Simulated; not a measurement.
Pa90+, configuration 1s1.

All-electron calculation, scalar-relativistic Kohn-Sham, SCAN, spin-unpolarised, spherical densities, finite nucleus; meta-GGA in the generalised Kohn-Sham scheme; Fermi nuclear charge, rms radius 5.6995 fm; without spin polarisation the odd electron is poorly described. Program: a radial shooting solver on a logarithmic mesh with Libxc functionals.

Energy parts (hartree):
total: -4725.6369
kinetic: 6287.1122
electron-nucleus: -11019.7247
Hartree: 34.8979
exchange-correlation: -27.9222

Orbitals (lengths in bohr, moments of r in powers of bohr; <r^-3> diverges for s and p1/2):
1s: occ. 1; eigenvalue (hartree) -4700.269; <r^4> 1.984e-07; <r> 0.01375

The highest occupied level is 1s at -127901 eV. The density falls to 0.001 e/bohr^3 at r = 0.10 bohr. Summed over all electrons, <r^2> = 0.0002647 bohr^2, which gives a Langevin (diamagnetic) susceptibility term of -0.00021 x 10^-6 cm^3/mol. The electron density at the nucleus is 2.663e+06 e/bohr^3 (large components only).

Empty levels of this run are not shown, since the potential may be unsettled where no density lies.

Time and hardware: the run behind this took 0.03 s (wall time) on one thread (processor not recorded).
